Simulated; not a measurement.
Reactions of C4H7ClO (`C=C(Cl)C(C)O`).

Program: an electronic-structure code. Geometries: PBE0-D4/def2-TZVP. ΔE: electronic, gas phase. CCSD(T)/CBS adds triple-zeta CCSD(T) − MP2 to the extrapolated MP2 energy (def2 sets, frozen cores). This one scheme is used for every species. DFT in def2-TZVPP. Elements past krypton have def2 core potentials. For Br, Te outer-core shells are correlated without core-valence functions, which leaves a few kJ/mol of doubt a bond. Scalar relativity is left out up to krypton. Each species was taken in one conformer, which may not be the lowest.

```json
{"reaction": "`C=C(Cl)C(C)O` + HBr → `C=C(Cl)Br` + `CCO`", "B2PLYP (kJ/mol)": "43"}
{"reaction": "`C=C(Cl)C(C)O` + H₂S → `CC(O)S` + `C=CCl`", "B2PLYP (kJ/mol)": "26"}
{"reaction": "`C=C(Cl)C(C)O` + `O[SiH3]` → `CC(O)O[SiH3]` + `C=CCl`", "B2PLYP (kJ/mol)": "21"}
{"reaction": "`C=C(Cl)C(C)O` + H₂Te → `C=C(Cl)[TeH]` + `CCO`", "B2PLYP (kJ/mol)": "20"}
```

Question: Give the CCSD(T)/CBS values in the same order. (Best estimate.)

Answer: The calculation gave: 52, 31, 28, 22 kJ/mol.

Largest T1 diagnostic: 0.011, for `C=C(Cl)[TeH]`.

Wall times of runs on species here: PBE0-D4/def2-TZVP vibrational analysis (9 runs), 1.5 s to 2.3 min each. They ran on 2 to 4 threads of various AMD EPYC, Arm Neoverse and Intel Xeon processors (where recorded). Some shared hosts; development build.
